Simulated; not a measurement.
Reaction (formal exchange of groups at the Si–Cl bond): `N#C[Si](F)(F)Cl` + `Cc1cccs1` → `C[Si](F)(F)C#N` + `Clc1cccs1`

Gas-phase electronic energies from the program, PBE0-D4/def2-TZVP geometries. CCSD(T)/CBS is the MP2 limit (def2-TZVPP, def2-QZVPP) plus CCSD(T) − MP2 in def2-TZVPP, frozen cores. Functionals use def2-TZVPP. B3LYP here is the variant with VWN-RPA as its local correlation; programs differ in this. HSE06 is defined as in plane-wave codes.

```tsv
level	ΔE (kJ/mol)	difference from CCSD(T)/CBS
LDA (SPW92)	105.1	-10.0
PBE-D4	105.2	-9.9
BLYP-D4	105.9	-9.2
r2SCAN-D4	112.4	-2.7
B97M-V	116.6	1.5
PBE0-D4	110.6	-4.5
B3LYP-D4	110.3	-4.8
r2SCANh-D4	113.6	-1.5
r2SCAN0-D4	115.4	0.3
HSE06-D4	110.6	-4.5
BHLYP-D4	116.7	1.6
CAM-B3LYP-D4	111.5	-3.6
ωB97X-V	111.5	-3.6
ωB97M-V	112.1	-3.0
B2PLYP	112.8	-2.3
PBE-QIDH	115.8	0.7
PBE	104.4	-10.7
revPBE	103.7	-11.4
BLYP	104.3	-10.8
r2SCAN	112.1	-3.0
PBE0	110.0	-5.1
B3LYP	109.2	-5.9
r2SCANh	113.4	-1.7
r2SCAN0	115.1	0.0
BHLYP	116.0	0.9
CAM-B3LYP	110.9	-4.2
LC-ωPBE	109.9	-5.2
HF/def2-SVP	129.1	14.0
CCSD/def2-SVP	123.2	8.1
CCSD(T)/def2-SVP	122.0	6.9
HF/def2-TZVPP	124.0	8.9
MP2/def2-TZVPP	116.8	1.7
CCSD/def2-TZVPP	116.6	1.5
CCSD(T)/def2-TZVPP	114.8	-0.3
HF/def2-QZVPP	124.8	9.7
MP2/def2-QZVPP	117.2	2.1
SCS-MP2/def2-QZVPP	116.6	1.5
HF/CBS(def2)	125.0	9.9
MP2/CBS(def2)	117.0	1.9
CCSD/CBS(def2)	116.9	1.8
CCSD(T)/CBS	115.1	0
```

Problem. What do rigid-rotor, harmonic-oscillator terms from PBE0-D4/def2-TZVP frequencies (298.15 K, 1 bar) make of the CCSD(T)/CBS value? (Best estimate.)

Solution. The program gave: ΔZPE = -5.2 kJ/mol, ΔH = +110.3 kJ/mol, ΔS = 1 J/(mol·K), ΔG = +110.1 kJ/mol.

Largest T1 diagnostic among the species: 0.012.

From BLYP to BHLYP (50 % exact exchange), in def2-TZVPP and without D4, ΔE moves by +11.7 kJ/mol. At CCSD(T), def2-SVP lies +6.9 kJ/mol from the extrapolated value and def2-TZVPP −0.3 kJ/mol. Leaving LDA and LC-ωPBE aside and taking each functional with its dispersion term where it has one, the values spread over 11.5 kJ/mol, from PBE-D4 to BHLYP-D4.

CCSD(T)/CBS has its own doubt, a few kJ/mol and more with outer-core shells, so smaller differences from it don't rank the levels.

Wall times of runs on species here (6 to 12 atoms): BLYP-D4/def2-TZVPP single point (4 runs), 1.3 to 3.2 s each on 2 to 4 threads; r2SCAN0-D4/def2-TZVPP single point (4 runs), 3.3 to 7.5 s each on 2 to 4 threads; wB97X-V/def2-TZVPP single point (4 runs), 5.5 to 11 s each on 2 to 4 threads; PBE0-D4/def2-TZVP vibrational analysis (4 runs), 39 s to 3.6 min each on 2 to 4 threads, plus one NVIDIA H100 GPU for one of the runs. They ran on Arm Neoverse V1 or Arm Neoverse V2 (where recorded). Some hosts and some GPUs were shared, so the times are rough. The program was a development build.
